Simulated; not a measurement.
The rutherfordium ion Rf4+, 100 electrons, occupied as [Rn] 5f14 (the NIST ground configuration).

Calculated with a radial shooting solver on a logarithmic mesh with Libxc functionals: Dirac Kohn-Sham, PW91, spin-unpolarised, spherical densities, finite nucleus; Fermi nuclear charge, rms radius 5.95 fm (estimated from 0.836 A^(1/3) + 0.57 fm).

Energy parts (hartree):
| part | energy |
|---|---|
| total | -38712.9977 |
| kinetic | 51355.2823 |
| electron-nucleus | -103468.6465 |
| Hartree | 14007.8193 |
| exchange-correlation | -607.4527 |

Orbitals (lengths in bohr, moments of r in powers of bohr):
orbital	occ.	eigenvalue (hartree)	<r^4>
1s1/2	2	-5775.894	9.893e-08
2s1/2	2	-1134.307	0.00001250
2p1/2	2	-1100.942	6.791e-06
2p3/2	4	-836.5992	0.00001646
3s1/2	2	-298.1569	0.0004451
3p1/2	2	-282.3118	0.0003663
3p3/2	4	-219.4926	0.0006946
3d3/2	4	-194.6134	0.0004254
3d5/2	6	-182.9438	0.0005050
4s1/2	2	-82.25352	0.008539
4p1/2	2	-74.73105	0.008390
4p3/2	4	-57.38043	0.01469
4d3/2	4	-45.56410	0.01438
4d5/2	6	-42.56202	0.01659
4f5/2	6	-26.99456	0.01469
4f7/2	8	-26.14157	0.01571
5s1/2	2	-20.54768	0.1337
5p1/2	2	-17.34842	0.1512
5p3/2	4	-12.69786	0.2687
5d3/2	4	-8.02528	0.3952
5d5/2	6	-7.34629	0.4655
5f5/2	6	-2.11414	1.931
5f7/2	8	-2.00332	2.198
6s1/2	2	-4.23765	2.996
6p1/2	2	-3.23357	4.452
6p3/2	4	-2.45553	9.101
6d3/2	0	-1.36115	30.65
6d5/2	0	-1.30008	36.17
7s1/2	0	-1.32966	75.84
7p1/2	0	-1.07881	120.7
7p3/2	0	-0.93082	195.3

The highest occupied level is 5f7/2 at -54.513 eV. For comparison, the ionisation energy in NIST's Atomic Spectra Database is 64 eV (theoretical). In exact Kohn-Sham theory the highest level is minus the ionisation energy, but local and semilocal functionals leave it too shallow, through self-interaction and a potential that decays too fast; potentials with the right tail come closer. Summed over all electrons, <r^2> = 42.78 bohr^2, which gives a Langevin (diamagnetic) susceptibility term of -33.9 x 10^-6 cm^3/mol. The density falls to 0.001 e/bohr^3 at r = 3.07 bohr.

The calculation behind this took 0.22 s (wall time) on one thread (processor not recorded).
